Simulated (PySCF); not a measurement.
A PySCF script (with the pyscf-properties extension) for the NMR shieldings of `O=C1OC[C@H]([GeH2][Br])O1`, C₃H₅BrGeO₃, on a GFN2-xTB geometry:

```python
import basis_set_exchange as bse
import numpy as np
from pyscf import gto, dft
from pyscf.prop import nmr

atoms = """
O    -2.411401    2.112899   -0.040156
C    -1.706637    1.169700    0.073343
O    -1.745315    0.289260    1.082045
C    -0.687857   -0.645622    0.964652
C    -0.167961   -0.419175   -0.458033
Ge    1.797742   -0.141969   -0.772949
Br    2.758276    0.470290    1.187414
O    -0.742853    0.835169   -0.812941
H     0.058562   -0.420390    1.739522
H    -1.081401   -1.651378    1.123410
H    -0.563655   -1.178005   -1.142209
H     1.984360    0.986856   -1.745896
H     2.503752   -1.407150   -1.215929
"""
names = dict.fromkeys(["O", "C", "Ge", "Br", "H"], "pcSseg-1")
basis = {el: gto.basis.parse(bse.get_basis(n, elements=[el], fmt="nwchem")) for el, n in names.items()}
mol = gto.M(atom=atoms, basis=basis, charge=0, verbose=0)
mf = dft.RKS(mol, xc="PBE0")
mf.grids.level = 2
mf.grids.alignment = dft.numint.BLKSIZE   # the property module wants whole blocks of grid points
mf.conv_tol = 1e-9
mf.kernel()

calc = nmr.RKS(mf)   # GIAO
C = mf.mo_coeff
Co = C[:, mf.mo_occ > 0]
resp = mf.gen_response(singlet=True, hermi=2)
def vind(x):   # induced exchange potential for any number of trial vectors
    d = np.einsum("pi,xij,qj->xpq", C, 2 * x.reshape(-1, C.shape[1], Co.shape[1]), Co, optimize=True)
    return np.einsum("xpq,pi,qj->xij", resp(d - d.transpose(0, 2, 1)), C, Co, optimize=True).ravel()
mo1, _ = nmr.rhf.solve_mo1(calc, with_cphf=vind)
sigma = calc.kernel(mo1)
for i, s in enumerate(sigma):   # ppm
    w = np.linalg.eigvalsh((s + s.T) / 2)
    print("%2d %-2s iso %8.1f  s11 %8.1f  s22 %8.1f  s33 %8.1f" % (i, mol.atom_pure_symbol(i), w.mean(), *w))
```

Question: Give the expected output.

Answer: 
```
 0 O  iso     37.4  s11   -130.5  s22    -81.6  s33    324.3
 1 C  iso     28.3  s11    -61.8  s22     25.8  s33    120.9
 2 O  iso    190.9  s11     54.1  s22    210.3  s33    308.2
 3 C  iso    119.5  s11     87.7  s22    102.7  s33    168.2
 4 C  iso    115.8  s11     87.3  s22    100.3  s33    159.8
 5 Ge iso   1362.2  s11   1224.9  s22   1371.5  s33   1490.4
 6 Br iso   2871.9  s11   2822.4  s22   2842.3  s33   2950.9
 7 O  iso    182.6  s11     49.9  s22    188.2  s33    309.6
 8 H  iso     26.7  s11     21.0  s22     26.1  s33     33.1
 9 H  iso     27.1  s11     23.3  s22     25.8  s33     32.2
10 H  iso     27.0  s11     23.3  s22     25.2  s33     32.6
11 H  iso     26.1  s11     19.1  s22     21.3  s33     38.0
12 H  iso     26.1  s11     18.4  s22     21.5  s33     38.5
```

These numbers come from an equivalent density-fitted implementation of the same equations, which agrees with the script to about 0.01 ppm for H and up to a few tenths of a ppm for heavy atoms, so last digits may differ.

Relativistic effects, spin–orbit coupling among them, are left out; they matter for Br, Ge and for the light atoms bonded to it.

Size and cost of the density-fitted run: 209 basis functions, 80 s wall time on 1 thread of an Arm Neoverse N1, shared host; peak memory 1 GiB.
